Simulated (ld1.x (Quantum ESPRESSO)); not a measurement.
# How hard is this Pa TM semilocal potential?

```
Element                 : protactinium (Pa)
Generator               : ld1.x (Quantum ESPRESSO) 7.5
Type                    : norm-conserving Troullier–Martins (semilocal form)
Functional              : Wu–Cohen
Relativity              : scalar-relativistic
Frozen core             : [Rn]
Valence charge          : 5
Reference configuration : 5f2 6d2 7s1 7p0
Partial waves           : 7s (bound): rc 2.60 bohr; 6d (bound): rc 3.85 bohr; 5f (bound): rc 1.90 bohr; 7p (bound, empty): rc 4.00 bohr
Local potential         : the p channel
Core correction         : a·sin(br)/r model core inside 1.40 bohr
```

The pseudo-atom Hamiltonian at the reference potential is diagonalised in spherical Bessel functions j_l(qr) that vanish at 20 bohr, with q² up to the cutoff. All-electron valence levels (Ry): 7s -0.2840, 6d -0.1413, 5f -0.1149, 7p -0.0719.

Q: How do the lowest levels (Ry) of each channel move with the cutoff, and are there ghosts?

A:

```json
{"cutoff (Ry)": "8", "s #1": "-0.2732", "s #2": "0.0011", "d #1": "-0.1393", "d #2": "0.0475", "f #1": "0.0838", "f #2": "0.1930", "p #1": "-0.0716", "p #2": "0.0488", "Σ f·Δε (mRy)": "412.2"}
{"cutoff (Ry)": "15", "s #1": "-0.2826", "s #2": "-0.0020", "d #1": "-0.1413", "d #2": "0.0473", "f #1": "0.0837", "f #2": "0.1918", "p #1": "-0.0717", "p #2": "0.0488", "Σ f·Δε (mRy)": "398.7"}
{"cutoff (Ry)": "21", "s #1": "-0.2828", "s #2": "-0.0021", "d #1": "-0.1413", "d #2": "0.0473", "f #1": "0.0837", "f #2": "0.1906", "p #1": "-0.0717", "p #2": "0.0488", "Σ f·Δε (mRy)": "398.4"}
{"cutoff (Ry)": "35", "s #1": "-0.2837", "s #2": "-0.0024", "d #1": "-0.1413", "d #2": "0.0473", "f #1": "0.0824", "f #2": "0.1458", "p #1": "-0.0717", "p #2": "0.0488", "Σ f·Δε (mRy)": "395.1"}
{"cutoff (Ry)": "45", "s #1": "-0.2838", "s #2": "-0.0024", "d #1": "-0.1413", "d #2": "0.0473", "f #1": "-0.0030", "f #2": "0.0852", "p #1": "-0.0717", "p #2": "0.0488", "Σ f·Δε (mRy)": "224.1"}
{"cutoff (Ry)": "60", "s #1": "-0.2840", "s #2": "-0.0024", "d #1": "-0.1413", "d #2": "0.0473", "f #1": "-0.0942", "f #2": "0.0845", "p #1": "-0.0717", "p #2": "0.0488", "Σ f·Δε (mRy)": "41.5"}
{"cutoff (Ry)": "80", "s #1": "-0.2840", "s #2": "-0.0024", "d #1": "-0.1413", "d #2": "0.0473", "f #1": "-0.1143", "f #2": "0.0844", "p #1": "-0.0717", "p #2": "0.0488", "Σ f·Δε (mRy)": "1.2"}
{"cutoff (Ry)": "110", "s #1": "-0.2840", "s #2": "-0.0024", "d #1": "-0.1413", "d #2": "0.0473", "f #1": "-0.1149", "f #2": "0.0844", "p #1": "-0.0717", "p #2": "0.0488", "Σ f·Δε (mRy)": "0.1"}
{"cutoff (Ry)": "400", "s #1": "-0.2840", "s #2": "-0.0024", "d #1": "-0.1413", "d #2": "0.0473", "f #1": "-0.1149", "f #2": "0.0844", "p #1": "-0.0717", "p #2": "0.0488", "Σ f·Δε (mRy)": "0.0"}
```

Result: no extra level below or beside the all-electron valence levels (s, d, f, p tested); the semilocal form is local in each channel, so this says nothing of the separable form that plane-wave codes build from it; 10 mRy is reached at 70 Ry and 1 mRy at 90 Ry.

The calculation behind this took 2.9 s of wall time on one thread (processor not recorded).
